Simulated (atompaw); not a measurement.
Logarithmic derivatives: molybdenum (Mo), PAW (atompaw)

atompaw 4.2.0.5 input, output lines left out:

```
Mo 42
GGA-PBE loggrid 1500 logderivrange -6 5 276
5 5 4 0 0 0
5 0 1
5 1 0
4 2 5
0 0 0
c
c
c
v
v
c
c
v
v
c
v
2
1.90 1.80 1.40 1.85
n
n
y
4.8
n
custom rrkj gramschmidtortho besselshape
3 0 troulliermartins
1.90
1.90
1.90
1.80
1.90
1.90
```

The phase is arctan(r·u′/u) with u = r·R(r), unwrapped; energies in Ry, scanned from -6 to 5 Ry. A pole is an energy at which the radial function vanishes at the test radius. The pseudo phase is shifted by a multiple of π to meet the all-electron one at the reference energy, and phase errors are pseudo minus all-electron; the curves can meet again beyond the range given. Levels narrower than the energy grid can be missing from the lists of poles.

| channel | radius (bohr) | reference energy (Ry) | poles, all-electron | poles, pseudo | unbroken range about the reference energy with phases within 0.05 rad | phase error 1 Ry above the reference energy (rad) |
| --- | --- | --- | --- | --- | --- | --- |
| s | 1.91 | -0.28 | -3.87 | -4.10, -3.85 | -4.0 to 2.6 | +0.001 |
| p | 1.91 | -0.08 | -1.88 | -1.88 | below 3.4 | -0.000 |
| d | 1.91 | -0.29 | 1.61 | 1.60 | the whole range | -0.001 |

Note: ghost state, extra bound levels that the all-electron valence spectrum of the same l lacks: s at -55.5 eV. A true bound ghost makes a file unfit for plane-wave use.

Phases in the p channel:

| E (Ry) | all-electron | pseudo |
| --- | --- | --- |
| -6.00 | 1.286 | 1.285 |
| -5.52 | 1.257 | 1.256 |
| -5.04 | 1.214 | 1.213 |
| -4.56 | 1.145 | 1.144 |
| -4.08 | 1.009 | 1.008 |
| -3.60 | 0.627 | 0.626 |
| -3.12 | -0.588 | -0.589 |
| -2.64 | -1.298 | -1.298 |
| -2.16 | -1.508 | -1.508 |
| -1.68 | -1.605 | -1.605 |
| -1.20 | -1.665 | -1.665 |
| -0.72 | -1.711 | -1.711 |
| -0.24 | -1.750 | -1.751 |
| 0.24 | -1.789 | -1.789 |
| 0.72 | -1.830 | -1.830 |
| 1.20 | -1.877 | -1.877 |
| 1.68 | -1.934 | -1.936 |
| 2.16 | -2.011 | -2.015 |
| 2.64 | -2.120 | -2.131 |
| 3.12 | -2.290 | -2.317 |
| 3.60 | -2.573 | -2.641 |
| 4.08 | -3.029 | -3.167 |
| 4.56 | -3.560 | -3.720 |

The atompaw run behind this took 0.88 s (wall time) on one thread (processor not recorded).
